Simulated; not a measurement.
Values are calculated unless marked as measured or tabulated.
Exchange energies: the exact (Fock) value of the Kohn-Sham orbitals and density-functional approximations, in hartree. Species: N5+ [He]; N3+ [He] 2s2; No [Rn] 5f14 7s2. Code: a radial shooting solver on a logarithmic mesh with Libxc functionals. Model: non-relativistic Kohn-Sham, PBE, spin-polarised, spherical densities, point nucleus. Every spin shell is full or empty, so the densities are truly spherical. Functionals are evaluated on that one density, not self-consistently.

exact: N5+ -4.13997; N3+ -5.12570; No -511.719
LDA: N5+ -3.5558; N3+ -4.4721; No -494.54
revPBE: N5+ -4.1250; N3+ -5.1396; No -510.60
OPTX: N5+ -4.1225; N3+ -5.1257; No -523.09
WC: N5+ -3.9821; N3+ -4.9724; No -509.08
EV93: N5+ -4.3072; N3+ -5.3607; No -509.03
revTPSS: N5+ -4.1444; N3+ -5.1414; No -507.39
SCAN: N5+ -4.1455; N3+ -5.1083; No -511.84
r2SCAN: N5+ -4.1455; N3+ -5.1043; No -510.66
MS2: N5+ -4.1475; N3+ -5.1549; No -508.44
TASK: N5+ -4.1455; N3+ -4.9790; No -503.37
MVS: N5+ -4.1461; N3+ -5.0955; No -512.00

Time and hardware: 3 timed runs behind this took 0.08 to 0.39 s of wall time each, on one thread (processor not recorded).
